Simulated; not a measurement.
A nudged elastic band was laid between two geometries of CH7AsSeSi (11 atoms, charge 0, multiplicity 1).

These are results of an electronic-structure code, RKS PBE-D4/def2-SVP, not measurements.

- movable images: 7
- climbing image: yes
- spring: 5.0 eV/Å²
- optimiser: quadratic models (default)
- start path: through a guess of the saddle point
- force threshold: 0.03 eV/Å
- iteration limit: 60
- end points: relaxed

Initial state:

```xyz
11
Properties=species:S:1:pos:R:3
C -0.790 1.217 0.102
Si 0.130 -0.184 -0.773
As 2.093 -0.928 0.376
Se -1.232 -2.014 -1.149
H -0.132 2.105 0.202
H -1.693 1.502 -0.475
H -1.105 0.902 1.117
H 0.527 0.229 -2.165
H 1.259 -1.153 1.655
H 2.443 0.508 0.826
H -1.435 -2.242 0.306
```

Final state:

```xyz
11
Properties=species:S:1:pos:R:3
C -0.780 1.106 0.223
Si 0.153 -0.330 -0.576
As 2.230 -0.869 0.482
Se -1.047 -2.303 -0.453
H -0.176 2.035 0.164
H -1.745 1.283 -0.296
H -0.991 0.885 1.288
H 0.455 0.002 -2.016
H 1.572 -0.765 1.873
H 2.603 0.629 0.514
H -2.208 -1.729 -1.182
```

(1) Which bonds break or form, and what moves?

(2) Give the energies along the band, and the barrier.

(3) What is the geometry of the highest image?

(4) What are the harmonic wavenumbers there?

Answers

(1) No bond is made or broken. The dihedral C1–Si2–Se4–H11 goes from -63 to 58°.

(2) It converged. The highest image is number 4 of 0 to 8, 0.052 eV above the first end and 0.023 eV above the last; the last end lies 0.029 eV above the first. A vibrational analysis at the climbing image gives one clearly imaginary mode, 141i cm⁻¹: a first-order saddle point.

| image | path coordinate (Å) | energy (eV) | dihedral C1–Si2–Se4–H11 (°) |
| --- | --- | --- | --- |
| 0 | 0.00 | 0.000 | -63 |
| 1 | 0.34 | 0.006 | -50 |
| 2 | 0.69 | 0.021 | -36 |
| 3 | 1.03 | 0.041 | -20 |
| 4 | 1.38 | 0.052 | -2 |
| 5 | 1.69 | 0.049 | 14 |
| 6 | 2.01 | 0.039 | 30 |
| 7 | 2.32 | 0.031 | 44 |
| 8 | 2.64 | 0.029 | 58 |

(3) 
```xyz
11
Properties=species:S:1:pos:R:3:forces:R:3
C -0.816 1.050 0.168 0.02 -0.01 0.00
Si 0.211 -0.264 -0.721 0.00 0.01 0.01
As 2.246 -0.860 0.385 0.00 -0.01 0.01
Se -1.028 -2.217 -0.926 -0.01 0.01 -0.01
H -0.225 1.984 0.264 -0.01 0.00 0.00
H -1.742 1.276 -0.398 -0.01 0.00 0.00
H -1.091 0.707 1.186 0.00 0.00 0.00
H 0.586 0.217 -2.100 0.00 0.00 0.00
H 1.499 -0.956 1.729 0.00 0.01 0.00
H 2.600 0.623 0.633 0.00 0.00 -0.01
H -2.175 -1.616 -0.198 0.01 -0.01 0.00
```

(4) 141i, 84, 136, 147, 178, 179, 313, 393, 540, 585, 606, 652, 726, 734, 795, 858, 947, 1206, 1377, 1380, 2105, 2130, 2141, 2358, 2974, 3077, 3085 cm⁻¹.

The run took 2.6 min on 2 threads of Arm Neoverse V1 (shared host), peak memory 0.2 GiB.
